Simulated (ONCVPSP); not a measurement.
## Cutoff test, Sm, ONCV

* Element: Sm
* Generator: ONCVPSP 4.0.1
* Type: optimised norm-conserving Vanderbilt (ONCV)
* Functional: PBEsol
* Relativity: scalar-relativistic
* Frozen core: [Kr] 4d10 4f5
* Valence charge: 11
* Reference configuration: 5s2 5p6 5d1 6s2
* Partial waves: 5s+6s: rc 2.70 bohr, ncon 3, nbas 7, qcut 5.6 1/bohr, 2 projectors; 5p: rc 2.75 bohr, ncon 4, nbas 9, qcut 5.9 1/bohr, 1 projector; 5d: rc 2.70 bohr, ncon 4, nbas 8, qcut 6.9 1/bohr, local
* Local potential: the d channel
* Core correction: Teter function, fcfact 3.5, rcfact 1.75

Question: For each optimised wave give the share of its norm inside rc, the residual kinetic energy above qcut (Ha) and the cutoffs (Ha) for errors of 10, 1, 0.1 and 0.01 mHa per electron.

Answer:

```tsv
wave	norm inside rc	residual KE	10 mHa	1 mHa	0.1 mHa	0.01 mHa
5s	0.989	1.8e-08	3.1	8.2	10.4	12.2
6s	0.144	1.7e-08	2.4	7.4	10.2	12.1
5p	0.959	1.5e-09	5.1	6.8	8.2	9.3
5d	0.544	2.5e-09	5.7	8.4	11.0	13.6
```

The occupied waves need 8.4 Ha and 11 Ha for 1 and 0.1 mHa. Note: ghosts flagged at negative energy: p at -152.0 eV; no localised positive-energy state flagged. A true bound ghost makes a file unfit for plane-wave use. 1 of 4 tests not solved or not reliable.

Cost: the ONCVPSP run behind this took 3.9 s on one thread (processor not recorded).
